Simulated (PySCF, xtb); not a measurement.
C4H10OSi, SMILES CC1([SiH2]O)CC1. The values are those of a single conformer.

Harmonic wavenumbers (cm⁻¹) from GFN2-xTB (xtb) at its own minimum, in rising order: 44, 139, 166, 219, 268, 290, 336, 377, 518, 582, 606, 746, 772, 803, 806, 886, 901, 912, 932, 973, 1057, 1068, 1097, 1106, 1152, 1249, 1362, 1417, 1449, 1493, 1501, 1506, 2226, 2320, 3005, 3007, 3021, 3068, 3070, 3079, 3091, 3667.

**Question.** What does B3LYP-D3(BJ)/def2-SVP in PySCF give at its own minimum? (Estimate from the structure and the level; the computed values follow.)

**Answer.** 69, 126, 209, 217, 257, 291, 334, 393, 563, 627, 735, 790, 826, 849, 857, 895, 913, 938, 963, 964, 1034, 1072, 1075, 1105, 1171, 1264, 1299, 1399, 1441, 1462, 1473, 1487, 2186, 2246, 3014, 3091, 3098, 3105, 3110, 3191, 3201, 3870. Paired by order, the mean absolute difference is 39 cm⁻¹ and the zero-point energies are 80.5 and 81.8 kcal/mol.
